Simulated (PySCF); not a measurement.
(Me)2Al-S-SiH3, C2H9AlSSi.
Bonds: Al1–C2, Al1–C3, Al1–S4, S4–Si5. Hydrogens: H6, H7, H8 on C2; H9, H10, H11 on C3; H12, H13, H14 on Si5.

The calculation used PySCF 2.14.0, PBE0-D3(BJ)/def2-SVP geometry optimisation, gas phase.

**Question.** How far are the bound atoms from Al1?

**Answer.** 3 atoms: C2 1.949 Å, C3 1.954 Å, S4 2.207 Å. The nearest atom not counted as bound is H6, at 2.55 Å.

**Question.** List the angles at Al1.

**Answer.** 
| angle | degrees | distance of the outer atoms (Å) |
| --- | --- | --- |
| C2–Al1–C3 | 125.6 | 3.47 |
| C3–Al1–S4 | 119.2 | 3.59 |
| C2–Al1–S4 | 115.2 | 3.51 |

**Question.** What is the shape at Al1?

**Answer.** Planar: angles 125.6°, 119.2° and 115.2°, sum 360.0°, 0.01 Å off the plane of its three neighbours.

**Question.** What are the other bond lengths?

**Answer.** C2–H6 and 5 like bonds 1.103 Å; S4–Si5 2.144 Å; Si5–H12, Si5–H13, Si5–H14 1.494 Å.

**Question.** Give some angles away from the centre.

**Answer.** Al1–S4–Si5 101.7°.

**Question.** What are the rotational constants (commonest isotopes, rigid rotor)?

**Answer.** A = 3686, B = 1411, C = 1046 MHz: an asymmetric top.

Charge 0, singlet. Stationary, but not proved a minimum.

One conformer stands for the species.

Cost: the PBE0-D3(BJ)/def2-SVP geometry optimisation behind this (14 atoms in its input) needed 2.6 min (wall time) on one thread of Intel Xeon at 2.5 GHz, with a peak memory of 0.48 GiB. The host was shared with other jobs.
